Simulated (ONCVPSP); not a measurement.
## niobium (Nb): ONCV pseudisation with PBE, scalar-relativistic reference atom.

Input for ONCVPSP 4.0.1:

```
# ATOM AND REFERENCE CONFIGURATION
# atsym  z   nc   nv     iexc    psfile
  Nb 41.00    6    4        4      upf
#
#   n    l    f
    1    0    2.00
    2    0    2.00
    2    1    6.00
    3    0    2.00
    3    1    6.00
    3    2   10.00
    4    0    2.00
    4    1    6.00
    4    2    4.00
    5    1    1.00
#
# PSEUDOPOTENTIAL AND OPTIMIZATION
# lmax
    3
#
#   l,   rc,      ep,       ncon, nbas, qcut
    0    1.75    0.00    3    6    9.00
    1    2.50    0.00    3    5    4.40
    2    2.30    0.00    4    8    6.20
    3    2.45    0.08    4    7    5.00
#
# LOCAL POTENTIAL
# lloc, lpopt,  rc(5),   dvloc0
    4    2    1.75    6.00
#
# VANDERBILT-KLEINMAN-BYLANDER PROJECTORs
# l, nproj, debl
    0    2    3.10
    1    2    2.90
    2    2    0.60
    3    2    2.20
#
# MODEL CORE CHARGE
# icmod, fcfact, rcfact
    1    0.50    0.00
#
# LOG DERIVATIVE ANALYSIS
# epsh1, epsh2, depsh
   -4.00    5.00    0.02
#
# OUTPUT GRID
# rlmax, drl
    6.00    0.01
#
# TEST CONFIGURATIONS
# ncnf
    4
# nvcnf
#   n    l    f
    5
    4    0    2.00
    4    1    6.00
    4    2    4.00
    5    1    0.00
    5    0    1.00
#
    4
    4    0    2.00
    4    1    6.00
    4    2    4.00
    5    1    0.00
#
    4
    4    0    2.00
    4    1    6.00
    4    2    3.00
    5    1    0.00
#
    5
    4    0    2.00
    4    1    6.00
    4    2    3.00
    5    1    1.00
    5    0    1.00
#
```

Command:

```bash
oncvpsp.x < Nb.dat > Nb.out
```

Output (shortened: citation, most of the input echo, consistency checks and plot data are left out):

```
ONCVPSP  (Optimized Norm-Conservinng Vanderbilt PSeudopotential)
scalar-relativistic version 4.0.1

test_data: must have ncon+3 <= nbas <= ncon+5, l=   1
 for nproj=2
ERROR: test_data found   1 ERROR; stopping
```

The run stopped because the input breaks a rule of the program on the basis size: nbas must lie between ncon + 3 and ncon + 5.

The run took about 0.01 s on one core of a shared server CPU.
